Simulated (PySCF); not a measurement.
TPSS on Rn²⁺ (radon, charge +2)

Configuration: [Xe] 4f14 5d10 6s2 6p4, high-spin 3P determinant. All numbers are calculated (PySCF 2.14, a scalar-relativistic core potential, in aug-cc-pVDZ-PP with ECP60MDF).

```
Total energy                                                  : -287.4393 hartree
One-electron energy                                           : -481.4119 hartree
Hartree (Coulomb) energy                                      : 213.9489 hartree
Exchange-correlation energy                                   : -19.9763 hartree
⟨S²⟩                                                          : 2.0011
⟨L²⟩                                                          : 2.004
Sum of ⟨r⟩                                                    : 30.43 bohr
Sum of ⟨r²⟩                                                   : 49.85 bohr²
Traceless quadrupole moment −½Σ⟨3z² − r²⟩ along its main axis : -2.30 e·bohr²
Time after the integrals                                      : 1.5 s of wall time on 1 thread of Neoverse-N1 (shared host)
```

| shell | electrons | mean orbital energy (eV) | spread (eV) | rms radius, mean of both spins (bohr) |
| --- | --- | --- | --- | --- |
| 5s α | 1 | -219.51 | 0 | 0.826 |
| 5s β | 1 | -219.26 | 0 | 0.826 |
| 5p α | 3 | -149.14 | 0.845 | 0.931 |
| 5p β | 3 | -148.94 | 0.676 | 0.931 |
| 5d α | 5 | -66.041 | 0.958 | 1.15 |
| 5d β | 5 | -65.696 | 0.728 | 1.15 |
| 6s α | 1 | -41.165 | 0 | 1.92 |
| 6s β | 1 | -39.548 | 0 | 1.92 |
| 6p α | 3 | -25.767 | 1.280 | 2.38 |
| 6p β | 1 | -24.120 | 0 | 2.38 |

Energies and moments cover only the electrons outside the core potential. Spin-orbit coupling is strong in this species (close to jj coupling), so the high-spin LS determinant is a model state, not a physical level.
